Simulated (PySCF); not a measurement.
Here is a job for PySCF.
```python
from pyscf import gto, scf, mp

mol = gto.M(
    atom='''
C    -0.573406   -1.042484   -0.847476
N     0.225803   -0.272321   -0.074848
C     1.574085   -0.720220    0.183171
C    -0.227933    0.906341    0.453381
O    -1.345686    1.349776    0.282629
H    -0.193542   -1.958740   -1.247516
H    -1.570377   -0.700521   -1.031822
H     1.561024   -1.687964    0.688367
H     2.089525    0.000571    0.815548
H     2.123845   -0.824779   -0.754247
H     0.537918    1.417652    1.058112
''',
    basis='pcseg-0',
    charge=0,
    spin=1,
    verbose=4,
)

mf = scf.UHF(mol)
mf.kernel()

pt = mp.MP2(mf, frozen=5)
pt.kernel()
print('E(MP2) = %.10f' % pt.e_tot)
```

Question: What does this run give for the SCF-reference Mulliken (on the basis functions themselves) charges in atom order, total energy, nuclear repulsion energy, SCF-reference <S^2>?

Answer: 
| Property | Value |
|---|---|
| SCF-reference Mulliken (on the basis functions themselves) charges in atom order | C1 -0.10, N2 -1.09, C3 -0.30, C4 0.69, O5 -0.64, H6 0.22, H7 0.27, H8 0.25, H9 0.24, H10 0.25, H11 0.22 |
| total energy | -246.1262 Eh |
| nuclear repulsion energy | 174.4209 Eh |
| SCF-reference <S^2> | 0.779 |

These values belong to the state on which the SCF converged, which isn't shown to be the lowest.
